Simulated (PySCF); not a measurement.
Isomers of CH6B2O. Isolated molecules, 0 K electronic values unless said otherwise. One relaxed conformer stands for each flexible species; it need not be the lowest. Strings in code marks are SMILES.

The HOMO–LUMO gap from two functionals at the same geometries (B3LYP-D3(BJ)/def2-TZVP), both in PySCF: PBE-D3(BJ)/def2-TZVP and M06-2X/def2-TZVP. 

| species | PBE-D3(BJ)/def2-TZVP (eV) | M06-2X/def2-TZVP (eV) |
|---|---|---|
| `BCBO` | 4.81 | 9.34 |
| `B(O)BC` (C–B–B–O torsion -95°, B–B–O–H torsion 0°) | 3.69 | 8.17 |
| `B(B)OC` | 3.47 | 8.07 |
| `OC(B)B` | 3.72 | 8.71 |
| `BCOB` | 4.32 | 9.20 |
| `CBOB` | 5.60 | 10.24 |
| `BBCO` | 3.29 | 8.35 |
| `B(O)(B)C` | 3.77 | 8.33 |

Over these rows, drawn at random from the members with no instability flagged (it was tested for open shells, ions and some series alone), PBE minus M06-2X: mean -4.72 eV, from -5.06 eV to -4.48 eV.
